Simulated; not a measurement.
All-electron atom: Ho V in [Kr] 4d10 4f9 5s2 5p5 5d1 (not the ground configuration). Calculated with a radial shooting solver on a logarithmic mesh with Libxc functionals: Dirac Kohn-Sham, PBE, spin-unpolarised, spherical densities, point nucleus; open shells fill j = l - 1/2 first.

X-ray form factor f0, the Fourier transform of the density (f0(0) = 63):

sin(theta)/lambda (1/angstrom)  f0 (electrons)
0.05                                    62.418
0.1                                     60.764
0.15                                    58.280
0.2                                     55.277
0.25                                    52.048
0.3                                     48.818
0.4                                     42.866
0.5                                     37.837
0.6                                     33.630
0.8                                     27.000
1                                       22.230
1.25                                    18.348
1.5                                     15.901
2                                       12.390

Cost: the run behind this needed 0.13 s (wall time) on one thread (processor not recorded).
